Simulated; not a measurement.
## PSi34H36 nanodot (central Si replaced) (charge 0, multiplicity 2)

Computed with PBE-D3(BJ)/def2-SVP.

```
Quantity                                         Value
--------------------------------------  --------------
highest occupied spin orbital                 -3.55 eV
dipole moment                                   0.51 D
vertical ionisation energy (Delta-SCF)         4.96 eV
vertical electron affinity (Delta-SCF)         1.86 eV
total energy                            -10198.1448 Ha
```

Bond lengths (Å): P1–Si2 2.382, P1–Si3 2.385, P1–Si4 2.291, P1–Si5 2.291, Si2–Si6 2.354, Si2–Si8 2.353, Si2–Si11 2.344, Si3–Si7 2.353, Si3–Si9 2.353, Si3–Si12 2.344, Si4–Si10 2.353, Si4–Si14 2.355, Si4–Si15 2.356, Si5–Si13 2.353, Si5–Si16 2.355, Si5–Si17 2.355, Si6–Si18 2.360, Si6–Si20 2.352, Si6–H36 1.512, Si7–Si18 2.360, Si7–Si21 2.352, Si7–H37 1.512, Si8–Si19 2.360, Si8–Si22 2.351, Si8–H38 1.511, Si9–Si19 2.360, Si9–Si23 2.351, Si9–H39 1.512, Si10–Si20 2.355, Si10–Si21 2.355, Si10–H40 1.512, Si11–Si24 2.355, Si11–Si25 2.355, Si11–H41 1.516, Si12–Si26 2.355, Si12–Si27 2.355, Si12–H42 1.516, Si13–Si22 2.354, Si13–Si23 2.355, Si13–H43 1.512, Si14–Si24 2.355, Si14–Si28 2.348, Si14–H44 1.514, Si15–Si26 2.355, Si15–Si29 2.348, Si15–H45 1.515, Si16–Si25 2.355, Si16–Si28 2.348, Si16–H46 1.514, Si17–Si27 2.355, Si17–Si29 2.348, Si17–H47 1.515, Si18–Si30 2.351, Si18–H48 1.513, Si19–Si30 2.350, Si19–H49 1.513, Si20–Si31 2.357, Si20–H50 1.512, Si21–Si32 2.357, Si21–H51 1.512, Si22–Si33 2.357, Si22–H52 1.512, Si23–Si34 2.357, Si23–H53 1.512, Si24–Si31 2.358, Si24–H54 1.512, Si25–Si33 2.358, Si25–H55 1.512, Si26–Si32 2.358, Si26–H56 1.512, Si27–Si34 2.358, Si27–H57 1.512, Si28–Si35 2.354, Si28–H58 1.512, Si29–Si35 2.354, Si29–H59 1.512, Si30–H60 1.509, Si30–H61 1.509, Si31–H62 1.510, Si31–H63 1.510, Si32–H64 1.510, Si32–H65 1.510, Si33–H66 1.510, Si33–H67 1.509, Si34–H68 1.510, Si34–H69 1.509, Si35–H70 1.509, Si35–H71 1.509. Bond angles (°): Si2–P1–Si3 126.7, Si2–P1–Si4 106.0, Si2–P1–Si5 105.9, Si3–P1–Si4 106.0, Si3–P1–Si5 106.0, Si4–P1–Si5 104.4, P1–Si2–Si6 101.6, P1–Si2–Si8 101.7, P1–Si2–Si11 119.9, Si6–Si2–Si8 106.9, Si6–Si2–Si11 112.7, Si8–Si2–Si11 112.6, P1–Si3–Si7 101.6, P1–Si3–Si9 101.6, P1–Si3–Si12 119.9, Si7–Si3–Si9 107.0, Si7–Si3–Si12 112.7, Si9–Si3–Si12 112.6, P1–Si4–Si10 109.3, P1–Si4–Si14 111.8, P1–Si4–Si15 111.8, Si10–Si4–Si14 107.4, Si10–Si4–Si15 107.4, Si14–Si4–Si15 108.9, P1–Si5–Si13 109.5, P1–Si5–Si16 111.9, P1–Si5–Si17 111.7, Si13–Si5–Si16 107.4, Si13–Si5–Si17 107.4, Si16–Si5–Si17 108.8, Si2–Si6–Si18 112.4, Si2–Si6–Si20 110.1, Si2–Si6–H36 107.9, Si18–Si6–Si20 108.3, Si18–Si6–H36 108.1, Si20–Si6–H36 110.0, Si3–Si7–Si18 112.4, Si3–Si7–Si21 110.1, Si3–Si7–H37 108.0, Si18–Si7–Si21 108.3, Si18–Si7–H37 108.1, Si21–Si7–H37 110.0, Si2–Si8–Si19 112.4, Si2–Si8–Si22 110.2, Si2–Si8–H38 107.9, Si19–Si8–Si22 108.2, Si19–Si8–H38 108.1, Si22–Si8–H38 110.0, Si3–Si9–Si19 112.5, Si3–Si9–Si23 110.2, Si3–Si9–H39 108.0, Si19–Si9–Si23 108.1, Si19–Si9–H39 108.0, Si23–Si9–H39 110.0, Si4–Si10–Si20 108.7, Si4–Si10–Si21 108.7, Si4–Si10–H40 104.6, Si20–Si10–Si21 113.2, Si20–Si10–H40 110.6, Si21–Si10–H40 110.6, Si2–Si11–Si24 104.7, Si2–Si11–Si25 104.7, Si2–Si11–H41 116.1, Si24–Si11–Si25 110.9, Si24–Si11–H41 110.1, Si25–Si11–H41 110.1, Si3–Si12–Si26 104.7, Si3–Si12–Si27 104.7, Si3–Si12–H42 116.3, Si26–Si12–Si27 110.9, Si26–Si12–H42 110.0, Si27–Si12–H42 110.1, Si5–Si13–Si22 108.6, Si5–Si13–Si23 108.7, Si5–Si13–H43 104.5, Si22–Si13–Si23 113.4, Si22–Si13–H43 110.6, Si23–Si13–H43 110.6, Si4–Si14–Si24 113.1, Si4–Si14–Si28 110.0, Si4–Si14–H44 103.8, Si24–Si14–Si28 110.4, Si24–Si14–H44 109.0, Si28–Si14–H44 110.5, Si4–Si15–Si26 113.2, Si4–Si15–Si29 109.9, Si4–Si15–H45 103.7, Si26–Si15–Si29 110.3, Si26–Si15–H45 109.0, Si29–Si15–H45 110.5, Si5–Si16–Si25 113.1, Si5–Si16–Si28 110.0, Si5–Si16–H46 103.7, Si25–Si16–Si28 110.3, Si25–Si16–H46 108.9, Si28–Si16–H46 110.6, Si5–Si17–Si27 113.2, Si5–Si17–Si29 110.0, Si5–Si17–H47 103.7, Si27–Si17–Si29 110.2, Si27–Si17–H47 109.0, Si29–Si17–H47 110.5, Si6–Si18–Si7 112.6, Si6–Si18–Si30 109.9, Si6–Si18–H48 106.9, Si7–Si18–Si30 109.9, Si7–Si18–H48 106.9, Si30–Si18–H48 110.6, Si8–Si19–Si9 112.7, Si8–Si19–Si30 109.8, Si8–Si19–H49 106.9, Si9–Si19–Si30 109.8, Si9–Si19–H49 106.9, Si30–Si19–H49 110.7, Si6–Si20–Si10 106.2, Si6–Si20–Si31 109.3, Si6–Si20–H50 110.1, Si10–Si20–Si31 111.1, Si10–Si20–H50 109.7, Si31–Si20–H50 110.4, Si7–Si21–Si10 106.3, Si7–Si21–Si32 109.2, Si7–Si21–H51 110.1, Si10–Si21–Si32 111.1, Si10–Si21–H51 109.6, Si32–Si21–H51 110.4, Si8–Si22–Si13 106.1, Si8–Si22–Si33 109.5, Si8–Si22–H52 110.1, Si13–Si22–Si33 111.0, Si13–Si22–H52 109.7, Si33–Si22–H52 110.4, Si9–Si23–Si13 106.2, Si9–Si23–Si34 109.5, Si9–Si23–H53 110.1, Si13–Si23–Si34 111.0, Si13–Si23–H53 109.7, Si34–Si23–H53 110.4, Si11–Si24–Si14 108.7, Si11–Si24–Si31 110.9, Si11–Si24–H54 110.7, Si14–Si24–Si31 108.2, Si14–Si24–H54 108.5, Si31–Si24–H54 109.8, Si11–Si25–Si16 108.7, Si11–Si25–Si33 111.1, Si11–Si25–H55 110.7, Si16–Si25–Si33 107.9, Si16–Si25–H55 108.5, Si33–Si25–H55 109.8, Si12–Si26–Si15 108.8, Si12–Si26–Si32 110.9, Si12–Si26–H56 110.7, Si15–Si26–Si32 108.1, Si15–Si26–H56 108.4, Si32–Si26–H56 109.9, Si12–Si27–Si17 108.8, Si12–Si27–Si34 111.1, Si12–Si27–H57 110.7, Si17–Si27–Si34 107.9, Si17–Si27–H57 108.4, Si34–Si27–H57 109.8, Si14–Si28–Si16 104.3, Si14–Si28–Si35 110.8, Si14–Si28–H58 109.9, Si16–Si28–Si35 111.0, Si16–Si28–H58 109.8, Si35–Si28–H58 110.8, Si15–Si29–Si17 104.3, Si15–Si29–Si35 110.8, Si15–Si29–H59 109.8, Si17–Si29–Si35 111.0, Si17–Si29–H59 109.8, Si35–Si29–H59 110.9, Si18–Si30–Si19 105.9, Si18–Si30–H60 110.5, Si18–Si30–H61 110.5, Si19–Si30–H60 110.6, Si19–Si30–H61 110.6, H60–Si30–H61 108.7, Si20–Si31–Si24 109.7, Si20–Si31–H62 110.2, Si20–Si31–H63 109.2, Si24–Si31–H62 109.4, Si24–Si31–H63 110.1, H62–Si31–H63 108.2, Si21–Si32–Si26 109.7, Si21–Si32–H64 110.2, Si21–Si32–H65 109.2, Si26–Si32–H64 109.4, Si26–Si32–H65 110.1, H64–Si32–H65 108.2, Si22–Si33–Si25 109.7, Si22–Si33–H66 110.2, Si22–Si33–H67 109.2, Si25–Si33–H66 109.3, Si25–Si33–H67 110.3, H66–Si33–H67 108.2, Si23–Si34–Si27 109.7, Si23–Si34–H68 110.2, Si23–Si34–H69 109.2, Si27–Si34–H68 109.3, Si27–Si34–H69 110.3, H68–Si34–H69 108.2, Si28–Si35–Si29 108.9, Si28–Si35–H70 109.9, Si28–Si35–H71 109.8, Si29–Si35–H70 109.9, Si29–Si35–H71 109.9, H70–Si35–H71 108.4.
Charge 0, spin multiplicity 2.
